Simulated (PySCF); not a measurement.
The aim was a calculation of C4H9OSn, doublet, geometry from GFN2-xTB (such geometries of metal compounds can be far from the true shape) (the spin is typed, not shown lowest) (all electrons, no relativity) with HF/STO-3G run with PySCF.

Here is a job for PySCF.
```python
from pyscf import gto, scf

mol = gto.M(
    atom='''
Sn    0.840745    0.990957    0.717567
O    -0.637891   -0.289904    0.221153
C    -0.996298   -1.155872   -0.819350
C     0.107636   -2.191586   -1.044719
C    -2.293628   -1.857908   -0.404073
C    -1.223713   -0.358146   -2.105611
H    -0.168856   -2.886867   -1.832222
H     0.283790   -2.742771   -0.124346
H     1.028768   -1.678581   -1.323484
H    -2.129333   -2.407315    0.518918
H    -2.622992   -2.545355   -1.178298
H    -3.067596   -1.115676   -0.228768
H    -0.298583    0.148355   -2.381897
H    -1.991859    0.392534   -1.938183
H    -1.531462   -1.011870   -2.916801
''',
    basis='sto-3g',
    charge=0,
    spin=3,
    verbose=4,
)

mf = scf.UHF(mol)
mf.kernel()
```

It wrote (shortened):

```
PySCF version 2.14.0

[INPUT] verbose = 4
[INPUT] num. atoms = 15
[INPUT] num. electrons = 91
[INPUT] charge = 0
[INPUT] spin (= nelec alpha-beta = 2S) = 3
[INPUT] symmetry False subgroup None
[INPUT] Mole.unit = angstrom
[INPUT] Symbol           X                Y                Z      unit          X                Y                Z       unit  Magmom
[INPUT]  1 Sn     0.840745000000   0.990957000000   0.717567000000 AA    1.588777790597   1.872637331221   1.356005106026 Bohr   0.0
[INPUT]  2 O     -0.637891000000  -0.289904000000   0.221153000000 AA   -1.205439287325  -0.547839162416   0.417918601626 Bohr   0.0
[INPUT]  3 C     -0.996298000000  -1.155872000000  -0.819350000000 AA   -1.882730358452  -2.184281515053  -1.548347100162 Bohr   0.0
[INPUT]  4 C      0.107636000000  -2.191586000000  -1.044719000000 AA    0.203402561144  -4.141497318431  -1.974232787129 Bohr   0.0
[INPUT]  5 C     -2.293628000000  -1.857908000000  -0.404073000000 AA   -4.334328751634  -3.510937284638  -0.763587304331 Bohr   0.0
[INPUT]  6 C     -1.223713000000  -0.358146000000  -2.105611000000 AA   -2.312482425070  -0.676797852608  -3.979028114872 Bohr   0.0
[INPUT]  7 H     -0.168856000000  -2.886867000000  -1.832222000000 AA   -0.319091594490  -5.455387988045  -3.462397779403 Bohr   0.0
[INPUT]  8 H      0.283790000000  -2.742771000000  -0.124346000000 AA    0.536285376890  -5.183086012399  -0.234979884685 Bohr   0.0
[INPUT]  9 H      1.028768000000  -1.678581000000  -1.323484000000 AA    1.944089765717  -3.172058367899  -2.501022290244 Bohr   0.0
[INPUT] 10 H     -2.129333000000  -2.407315000000   0.518918000000 AA   -4.023856197998  -4.549166045557   0.980612901107 Bohr   0.0
[INPUT] 11 H     -2.622992000000  -2.545355000000  -1.178298000000 AA   -4.956736506925  -4.810023839792  -2.226660513123 Bohr   0.0
[INPUT] 12 H     -3.067596000000  -1.115676000000  -0.228768000000 AA   -5.796916300811  -2.108322083750  -0.432308866065 Bohr   0.0
[INPUT] 13 H     -0.298583000000   0.148355000000  -2.381897000000 AA   -0.564240095451   0.280350319210  -4.501132986923 Bohr   0.0
[INPUT] 14 H     -1.991859000000   0.392534000000  -1.938183000000 AA   -3.764067988750   0.741781754580  -3.662635049288 Bohr   0.0
[INPUT] 15 H     -1.531462000000  -1.011870000000  -2.916801000000 AA   -2.894043750179  -1.912157173664  -5.511955049857 Bohr   0.0

nuclear repulsion = 522.140828704123
number of shells = 35
number of NR pGTOs = 183
number of NR cGTOs = 61
basis = sto-3g
ecp = {}

******** <class 'pyscf.scf.uhf.UHF'> ********
method = UHF
initial guess = minao
damping factor = 0
level_shift factor = 0
DIIS = <class 'pyscf.scf.diis.CDIIS'>
diis_start_cycle = 1
diis_space = 8
diis_damp = 0
SCF conv_tol = 1e-09
SCF conv_tol_grad = None
SCF max_cycles = 50
direct_scf = True
direct_scf_tol = 1e-13
number electrons alpha = 47  beta = 44
Set gradient conv threshold to 3.16228e-05
init E= -6175.74781114885

cycle= 1 E= -6191.41202015285  delta_E= -15.7  |g|= 0.549  |ddm|=  3.4

cycle= 2 E= -6191.79399622632  delta_E= -0.382  |g|=  0.4  |ddm|= 1.62
cycle= 3 E= -6191.89364603959  delta_E= -0.0996  |g|= 0.103  |ddm|= 0.482
cycle= 4 E= -6191.90829163147  delta_E= -0.0146  |g|= 0.0315  |ddm|= 0.245
cycle= 5 E= -6191.91028218258  delta_E= -0.00199  |g|= 0.0147  |ddm|= 0.0935
cycle= 6 E= -6191.91084370971  delta_E= -0.000562  |g|= 0.00581  |ddm|= 0.0583
cycle= 7 E= -6191.9110011263  delta_E= -0.000157  |g|= 0.00419  |ddm|= 0.0315
cycle= 8 E= -6191.9110906298  delta_E= -8.95e-05  |g|= 0.00366  |ddm|= 0.0221
cycle= 9 E= -6191.91123817296  delta_E= -0.000148  |g|= 0.00283  |ddm|= 0.0445
cycle= 10 E= -6191.91137580476  delta_E= -0.000138  |g|= 0.00187  |ddm|= 0.0612
cycle= 11 E= -6191.91142156534  delta_E= -4.58e-05  |g|= 0.00162  |ddm|= 0.0286
cycle= 12 E= -6191.91144657623  delta_E= -2.5e-05  |g|= 0.0014  |ddm|= 0.0177
cycle= 13 E= -6191.91149462557  delta_E= -4.8e-05  |g|= 0.000771  |ddm|= 0.0459
cycle= 14 E= -6191.91150923618  delta_E= -1.46e-05  |g|= 0.000309  |ddm|= 0.0306
cycle= 15 E= -6191.91151069075  delta_E= -1.45e-06  |g|= 0.000209  |ddm|= 0.015
cycle= 16 E= -6191.91151071897  delta_E= -2.82e-08  |g|= 0.000129  |ddm|= 0.00445
cycle= 17 E= -6191.91151078907  delta_E= -7.01e-08  |g|= 2.49e-05  |ddm|= 0.00241
cycle= 18 E= -6191.91151079048  delta_E= -1.41e-09  |g|= 9.68e-06  |ddm|= 0.000111
cycle= 19 E= -6191.91151079071  delta_E= -2.35e-10  |g|= 3.4e-06  |ddm|= 7e-05
Extra cycle  E= -6191.9115107907  delta_E= 1.64e-11  |g|= 2.18e-06  |ddm|= 7.26e-06
converged SCF energy = -6191.9115107907  <S^2> = 3.7576609  2S+1 = 4.0038286
```

Question: Why isn't this the intended calculation, and what should change?

Answer: The spin was typed as 3, another state of the same parity. The run ends without an error, but with the wrong result: -6191.91151 Eh against -6191.97554 Eh for the correct input (40.18 kcal/mol). Signs: electrons (alpha, beta) 47, 44 in place of 46, 45; <S^2> 3.76 in place of 0.75. Mend: spin=1.
```diff
     charge=0,
-    spin=3,
+    spin=1,
 )
```
